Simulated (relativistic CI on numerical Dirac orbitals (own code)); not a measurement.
## The 90-electron sequence from Th to Lr13+

Calculated at this level of theory: Dirac-Coulomb-Breit CI, separate exchange-only KLI orbitals for each configuration, a model potential for QED, unscaled Slater integrals (own radial code, finite nucleus).

Configurations in the expansion (outside the closed core [Xe] 4f14 5d10 6p6): 5f4 6s2, 6s2 6d2 7s2, 5f2 6s2 7s2, 5f6, 5f5 6s. The list is cut by size and lacks configurations that can hold low levels.

Energies above each ion's lowest level, in cm⁻¹. Levels are followed by their leading LS label, which can pass from one level to another where the coupling changes. † marks energies above the tabulated ionisation limit.

```
  Ion  5f4 6s2 5I_4  5f4 6s2 5I_5  5f4 6s2 5I_6  5f4 6s2 5F_1  5f4 6s2 5F_3  5f4 6s2 3G_4  5f4 6s2 5S_2
   Th     136535.2†     136306.5†     136517.6†     139114.0†     139731.4†                   140369.8†
  Pa+       59707.0       61195.3       62821.7       67532.2       68876.2                     69539.4
  U2+           0.0        2401.0        4820.7       10784.0       12562.3       12576.8       13516.5
 Np3+           0.0        3332.5        6555.5       12956.9       15181.4       14781.0       16433.4
 Pu4+           0.0        4344.2        8389.2       14907.1       17546.7       16625.7       19097.6
 Am5+           0.0        5460.1       10354.2       16791.4       19819.7       18321.9       21829.1
 Cm6+           0.0        6695.7       12466.4       18683.2       22075.7       19969.8       24383.2
 Bk7+           0.0        8062.4       14733.9       20626.1       24359.9       21631.0       27031.9
 Cf8+           0.0        9569.9       17160.6       22649.7       26703.2       23348.4       29762.6
 Es9+           0.0       11226.8       19748.2       24775.8       29129.2       25153.4       32591.1
Fm10+             ?             ?             ?             ?             ?             ?             ?
Md11+           0.0       15018.1       25407.7       29402.5       34302.3       29120.5       38597.4
No12+           0.0       17166.3       28480.4       31929.5       37079.3       31318.4       41798.6
Lr13+           0.0       19491.4       31716.5       34613.6       40000.2       33678.4       45145.4
```

Task: Fill in the row of Fm10+.

Result: 5f4 6s2 5I_4 0.0, 5f4 6s2 5I_5 13040.5, 5f4 6s2 5I_6 22497.1, 5f4 6s2 5F_1 27022.0, 5f4 6s2 5F_3 31656.9, 5f4 6s2 3G_4 27070.9, 5f4 6s2 5S_2 35531.9 (cm⁻¹).

In the calculation the lowest level changes from 6s2 6d2 7s2 3F_2 to 5f2 6s2 7s2 3H_4 at Pa+; from 5f2 6s2 7s2 3H_4 to 5f4 6s2 5I_4 at U2+.

The members near neutrality are the least accurate: they can be off by several eV, miss lower levels of configurations outside the list, or start from a wrong lowest level.

Timing: 14 timed runs behind this took 0.54 to 0.82 s of wall time each (median 0.6 s), on one thread (processor not recorded).
